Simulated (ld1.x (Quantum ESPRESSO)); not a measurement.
**Plane-wave convergence, RRKJ potential for curium (Cm)**

- Element: curium
- Generator: ld1.x (Quantum ESPRESSO) 7.5
- Type: norm-conserving RRKJ (Kleinman–Bylander form)
- Functional: BLYP
- Relativity: scalar-relativistic
- Frozen core: [Xe] 4f14 5d10
- Valence charge: 18
- Reference configuration: 5f7 6s2 6p6 6d1 7s1 7p0 (charge +1)
- Partial waves: 6p (bound): rc 2.85 bohr; 6d (bound): rc 2.80 bohr; 5f (bound): rc 0.90 bohr; 6s (bound): rc 1.95 bohr
- Local potential: the s channel
- Core correction: Bessel-smoothed model core inside 0.80 bohr

Occupied shells without a wave of their own: 7s. They enter only through the test configuration that unscreens the potential, and ld1.x also counts them in the model core charge.

The pseudo-atom Hamiltonian at the reference potential is diagonalised in spherical Bessel functions j_l(qr) that vanish at 20 bohr, with q² up to the cutoff. All-electron valence levels (Ry): 6p -2.3653, 7p -0.4028, 6d -0.5704, 5f -0.9549, 6s -4.5802, 7s -0.7276.

Problem. How do the lowest levels (Ry) of each channel move with the cutoff, and are there ghosts?

Solution.

```csv
cutoff (Ry),p #1,p #2,d #1,d #2,f #1,f #2,s #1,s #2,s #3,Σ f·Δε (mRy)
8,-2.3286,-0.4004,-0.5589,-0.1498,-0.0857,0.0087,-4.3471,-0.7729,-0.2355,6808.1
18,-2.3653,-0.4125,-0.5703,-0.1516,-0.0881,0.0025,-4.5564,-0.7883,-0.2385,6125.6
35,-2.3653,-0.4128,-0.5705,-0.1517,-0.0914,-0.0066,-4.5724,-0.7958,-0.2405,6062.6
55,-2.3653,-0.4128,-0.5705,-0.1517,-0.1415,-0.0601,-4.5797,-0.7969,-0.2407,5696.1
90,-2.3653,-0.4129,-0.5705,-0.1517,-0.7437,-0.0812,-4.5802,-0.7970,-0.2407,1479.7
140,-2.3653,-0.4129,-0.5705,-0.1517,-0.9456,-0.0820,-4.5802,-0.7970,-0.2407,66.4
230,-2.3653,-0.4129,-0.5705,-0.1517,-0.9543,-0.0820,-4.5802,-0.7970,-0.2407,5.7
400,-2.3653,-0.4129,-0.5705,-0.1517,-0.9551,-0.0820,-4.5802,-0.7970,-0.2407,0.0
```

Result: no extra level below or beside the all-electron valence levels (p, d, f, s tested); 10 mRy is reached at 180 Ry and 1 mRy at 300 Ry.

The potential misses its own reference levels by up to 0.9 eV. ld1.x takes every shell without a wave as core, so the model core holds the 7s electrons as well and exchange and correlation see them twice. This cancels in the reference configuration, but the file is broken for other ones, and its errors say nothing about a proper core correction. Its largest configuration-test error is -1743 meV.

Run time: the run behind this needed 5.5 s (wall time) on one thread (processor not recorded).
